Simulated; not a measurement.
osmium atom (Os), quintet (core potentials on Os).

The input:
Input:
```yaml
crystal:
  periodic: [false, false, false]
  atoms:
    - {symbol: Os, position_ang: [0.00000000, 0.00000000, 0.00000000]}
basis:
  gaussian:
    orbitals: def2-TZVP
hamiltonian:
  xc: {name: BHLYP}
magnetization: {spin_polarized: true, initial_magnetization: 4}
accuracy: high
```

**Question.** What does this run give for the number of basis functions, total energy, <S^2>?

**Answer.** 
- number of basis functions: 40
- total energy: -90.434648 Ha
- <S^2>: 6.011
